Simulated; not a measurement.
Reaction (formal exchange of groups at a C–O bond): `CO[SiH](N)Cl` + `C[SiH2]S[SiH2]Cl` → `C[SiH](C)S[SiH2]Cl` + `N[SiH](O)Cl`

Program: an electronic-structure code. Geometries: PBE0-D4/def2-TZVP. ΔE: electronic, gas phase. CCSD(T)/CBS adds triple-zeta CCSD(T) − MP2 to the extrapolated MP2 energy (def2 sets, frozen cores). Functionals use def2-TZVPP. B3LYP here is the variant with VWN-RPA as its local correlation; programs differ in this. Each species was taken in one conformer, which may not be the lowest.

| level | ΔE (kJ/mol) |
| --- | --- |
| PBE | -103.6 |
| B3LYP | -97.5 |
| CCSD(T)/def2-TZVPP | -107.8 |
| MP2/def2-QZVPP | -118.0 |

**Question.** What does CCSD(T)/CBS give? (Best estimate.)

**Answer.** The program gave: -111.7 kJ/mol. The listed levels differ from it by 8.1, 14.2, 3.9, -6.3 kJ/mol.

Largest T1 diagnostic among the species: 0.010.

In def2-TZVPP, CCSD(T) changes the Hartree–Fock value by −18.6 kJ/mol (the triples alone add −2.0 kJ/mol) and MP2 changes it by −26.8 kJ/mol. The D4 term adds −8.5 kJ/mol with B3LYP and −5.0 kJ/mol with PBE0; it sums over pairs of atoms, weighted by their polarisabilities, and B3LYP, whose exchange is more repulsive, gets the larger term.

CCSD(T)/CBS has its own doubt, a few kJ/mol and more with outer-core shells, so smaller differences from it don't rank the levels.

Wall-clock times of runs on species here: PBE0-D4/def2-TZVP vibrational analysis (2 runs), 2.2 to 2.7 min each. They ran on 2 to 4 threads of Arm Neoverse V1 (where recorded). Some shared hosts; development build.
